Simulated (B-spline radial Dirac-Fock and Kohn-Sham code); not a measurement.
# Cross section and asymmetry of the 6s subshell of Rf⁴⁺

System: the Rf⁴⁺ ion, [Rn] 5f14 (predicted ground configuration). The computed 6s threshold is 127.0 eV; without correlation, outer thresholds are uncertain by 1 to 2 eV.

The computed values come from an atomic code on a B-spline grid: a relativistic central-field model (Hartree-Slater potential of the initial state, Latter tail, multipole expansion of the photon field, Dirac-Fock thresholds). Interchannel coupling and autoionising resonances are not included, so magnitudes near threshold are approximate.

Problem. How do σ and β run from threshold to 400 eV kinetic energy?

Solution. The cross section shows no minimum in this range. It is largest at the lowest energy, 0.132 Mb. β ranges from -0.76 (at 42.8 eV) to 0.35.

| kinetic energy (eV) | σ (Mb) | β |
| --- | --- | --- |
| 1.5 | 0.132 | -0.60 |
| 2.3 | 0.130 | -0.61 |
| 3.7 | 0.127 | -0.62 |
| 5.7 | 0.123 | -0.63 |
| 9.0 | 0.117 | -0.66 |
| 14.0 | 0.107 | -0.68 |
| 21.9 | 0.0955 | -0.72 |
| 34.2 | 0.0801 | -0.75 |
| 53.5 | 0.0630 | -0.76 |
| 83.7 | 0.0464 | -0.70 |
| 130.9 | 0.0328 | -0.51 |
| 204.6 | 0.0227 | -0.17 |
| 319.9 | 0.0150 | 0.19 |
